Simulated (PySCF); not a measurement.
**A survey of ²⁹Si NMR shifts**

PySCF calculation with GFN2-xTB structure and σ from GIAO-PBE0/pcSseg-1; no relativistic terms, a single conformation, gas phase, one averaged value for each set of equivalent atoms.

Shieldings were converted by a linear fit to measured shifts: ²⁹Si: δ = 279.94 − 0.822σ (rms 8.9 ppm, 72 shifts, 25.8 ppm with the 6 outliers that the fit left out vs TMS, solution or neat liquid). Occasional misses reach two or three times the rms, and more in compound classes unlike the fitted ones.

Problem. Give the ²⁹Si shifts of `C=C[C@@H]1C[C@@H]1[C@@H]([SiH3])C[SiH3]`, `N#Cc1ccc(O[SiH3])o1`, `CCO[SiH2]CC#CC=O`, `C#C[C@@H](C#N)C(=O)O[SiH3]`.

Solution. 
```
                                                                compound                    environment  δ (ppm)
[CH2:1]=[CH:2][C@@H:3]1[CH2:4][C@@H:5]1[C@@H:6]([SiH3:7])[CH2:8][SiH3:9]  Si7: silicon bonded to C, 3 H    -57.5
[CH2:1]=[CH:2][C@@H:3]1[CH2:4][C@@H:5]1[C@@H:6]([SiH3:7])[CH2:8][SiH3:9]  Si9: silicon bonded to C, 3 H    -63.4
                                                     N#Cc1ccc(O[SiH3])o1       silicon bonded to O, 3 H    -34.2
                                                        CCO[SiH2]CC#CC=O    silicon bonded to C, O, 2 H    -31.8
                                              C#C[C@@H](C#N)C(=O)O[SiH3]       silicon bonded to O, 3 H    -34.2
```

Problem. Order these by ²⁹Si shift, lowest first.
A. C#Cc1ncc(O[SiH3])o1
B. C=C[C@@]1(C(=O)O)[SiH2][C@H]1C
C. O=CO[SiH](O)O
D. N#C/C=C\C(=O)[SiH2]C=O

Solution. B (-81.5 ppm, silicon bonded to 2 C, 2 H, in a 3-membered ring), D (-65.7 ppm, silicon bonded to 2 C, 2 H), C (-52.1 ppm, silicon bonded to 3 O, H), A (-34.9 ppm, silicon bonded to O, 3 H).

Cost: 8 timed runs behind this (PBE0/pcSseg-1 NMR shielding; inputs of 10 to 25 atoms) took 11 s to 1.8 min of wall time each (median 23 s), on one thread of various AMD EPYC, Arm Neoverse and Intel Xeon processors (where recorded). Some hosts were shared with other jobs, which can slow a run.
